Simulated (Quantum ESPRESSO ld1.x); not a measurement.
Values are calculated unless marked as measured or tabulated.
The americium ion Am48+, configuration [Kr] 4d10 4f1.

Code: ld1.x of Quantum ESPRESSO 7.5. Model: scalar-relativistic Kohn-Sham, LDA (Slater exchange, VWN5 correlation), spin-polarised, spherical densities, point nucleus; open shells are filled with parallel spins first.

Energy parts (eV):
part                      energy
total                  -784974.0
kinetic                 945640.1
electron-nucleus      -1892998.4
Hartree                 173031.5
exchange-correlation    -10647.2

Orbitals (lengths in bohr, moments of r in powers of bohr; r(90%) holds 90 % of the orbital's charge):
orbital,occ.,eigenvalue (eV),r(90%)
1s down,1,-127821,0.0242
1s up,1,-127821,0.0242
2s up,1,-26021.5,0.0854
2s down,1,-26021.3,0.0854
2p up,3,-21755.1,0.0840
2p down,3,-21755.0,0.0840
3s up,1,-8286.01,0.206
3s down,1,-8284.05,0.206
3p up,3,-7106.41,0.216
3p down,3,-7104.33,0.216
3d up,5,-6151.44,0.203
3d down,5,-6149.79,0.203
4s up,1,-3584.91,0.408
4s down,1,-3582.31,0.408
4p up,3,-3167.52,0.436
4p down,3,-3165.14,0.436
4d up,5,-2792.50,0.446
4d down,5,-2790.12,0.446
4f up,1,-2448.03,0.420
4f down,0,-2445.15,0.420

The highest occupied level is 4f up at -2448.0 eV. For comparison, the ionisation energy in NIST's Atomic Spectra Database is 2480 eV (theoretical). In exact Kohn-Sham theory the highest level is minus the ionisation energy; the functional's error, spin-orbit coupling or QED terms that a run lacks, the filling of open shells and the uncertainty of a tabulated value can all part the two. The density falls to 0.001 e/bohr^3 at r = 0.88 bohr. Summed over all electrons, <r^2> = 2.397 bohr^2, which gives a Langevin (diamagnetic) susceptibility term of -1.9 x 10^-6 cm^3/mol. Spin moment in Bohr magnetons: 1.

Beside tabulated values, note that scalar-relativistic runs lack spin-orbit coupling.

The run behind this took 1.1 s of wall time on one thread (processor not recorded).
